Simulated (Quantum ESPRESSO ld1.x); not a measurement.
Species: Cf3+. Configuration: [Rn] 5f9 (the NIST ground configuration).

Calculated with ld1.x of Quantum ESPRESSO 7.5: scalar-relativistic Kohn-Sham, BLYP, spin-unpolarised, spherical densities, point nucleus.

Energy parts (hartree):
| part | energy |
|---|---|
| total | -32945.497 |
| kinetic | 40020.832 |
| electron-nucleus | -84475.432 |
| Hartree | 12039.777 |
| exchange-correlation | -530.674 |

Orbitals (lengths in bohr, moments of r in powers of bohr; <r^-3> diverges for s and p1/2):
| orbital | occ. | eigenvalue (hartree) | <r^4> | <r^2> | <r^-3> |
|---|---|---|---|---|---|
| 1s | 2 | -4993.38 | 1.378e-07 | 0.0002169 | - |
| 2s | 2 | -957.812 | 0.00001827 | 0.003215 | - |
| 2p | 6 | -775.351 | 0.00001794 | 0.002991 | 62550 |
| 3s | 2 | -247.424 | 0.0006434 | 0.02063 | - |
| 3p | 6 | -197.580 | 0.0008122 | 0.02278 | 15560 |
| 3d | 10 | -158.849 | 0.0006330 | 0.01908 | 1623 |
| 4s | 2 | -66.0935 | 0.01259 | 0.09395 | - |
| 4p | 6 | -49.8775 | 0.01817 | 0.1119 | 4231 |
| 4d | 10 | -35.1340 | 0.02241 | 0.1212 | 407.2 |
| 4f | 14 | -20.0334 | 0.02336 | 0.1159 | 93.37 |
| 5s | 2 | -15.8948 | 0.2089 | 0.3869 | - |
| 5p | 6 | -10.7315 | 0.3532 | 0.4985 | 1075 |
| 5d | 10 | -5.73477 | 0.6857 | 0.6758 | 86.55 |
| 5f | 9 | -1.19960 | 4.785 | 1.535 | 10.31 |
| 6s | 2 | -3.10980 | 4.871 | 1.845 | - |
| 6p | 6 | -1.88323 | 12.24 | 2.876 | 171.3 |

The highest occupied level is 5f at -32.643 eV. For comparison, the ionisation energy in NIST's Atomic Spectra Database is 37.7 eV (semi-empirical). In exact Kohn-Sham theory the highest level is minus the ionisation energy, but local and semilocal functionals leave it too shallow, through self-interaction and a potential that decays too fast; potentials with the right tail come closer.

Beside tabulated values, note that spin-unpolarised runs miss the spin-polarisation part of the exchange energy of open shells, and scalar-relativistic runs lack spin-orbit coupling.

Timing: the calculation behind this took 0.82 s (wall time) on one thread of Intel Xeon at 2.6 GHz. The host was shared, so the time is rough.
